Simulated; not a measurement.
Spin polarisation of the 6p4 shell in neutral polonium. Start: [Hg] 6p(up 2, down 2); electrons of 6p are moved from spin down to spin up, other shells keep equal spins. All-electron calculation, scalar-relativistic Kohn-Sham, PBE, spin-polarised, spherical densities, finite nucleus; Fermi nuclear charge, rms radius of each element as measured or else 0.836 A^(1/3) + 0.57 fm. Program: a radial shooting solver on a logarithmic mesh with Libxc functionals.

moment (Bohr magnetons)	E - E(0) (eV)	e(6p up) (eV)	e(6p down) (eV)	6s down minus up (eV)	5d down minus up (eV)	5p down minus up (eV)
0	0.000	-5.624	-5.624	0.000	0.000	0.000
0.5	-0.037	-5.764	-5.470	0.259	0.051	0.020
1	-0.147	-5.892	-5.301	0.519	0.103	0.040
1.5	-0.332	-6.007	-5.118	0.780	0.155	0.060
2	-0.592	-6.109	-4.921	1.043	0.208	0.080

At moment 2 the spin-polarisation energy is -0.592 eV and the 6p exchange splitting 1.188 eV, that is 0.594 eV per Bohr magneton; E = -I m^2/4 would give I = 0.592 eV.

Timing: 5 timed runs behind this took 0.39 to 0.4 s of wall time each (median 0.39 s), on one thread (processor not recorded).
